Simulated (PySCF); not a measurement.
## How the electrostatic solvation energy scales with the dielectric constant

System: H2Cl2GaN, singlet, at a GFN2-xTB geometry (such geometries of metal compounds can be far from the true shape). Level: M062X/6-31G run with PySCF. Sums are taken with unrounded values, so a last digit can differ.

IEF-PCM at a fixed geometry gives E(solvent) - E(gas) = -9.29 kcal/mol in water (ε = 78.3553). Other solvents: dimethylsulfoxide (ε = 46.826), tetrahydrofuran (ε = 7.4257).

Task: Estimate the other solvents by scaling with f(ε) = (ε - 1)/(2ε + 1) (Onsager, for a dipole).

Result: f = 0.4905 for water; each estimate is -9.29 × f(ε)/0.4905.
| solvent | f(ε) | estimate (kcal/mol) | IEF-PCM run (kcal/mol) |
|---|---|---|---|
| dimethylsulfoxide | 0.4842 | -9.17 | -9.16 |
| tetrahydrofuran | 0.4054 | -7.68 | -7.53 |
The scaling leaves out higher multipoles, the cavity's shape and the solute's polarisation. Cavity and dispersion terms are in neither column.
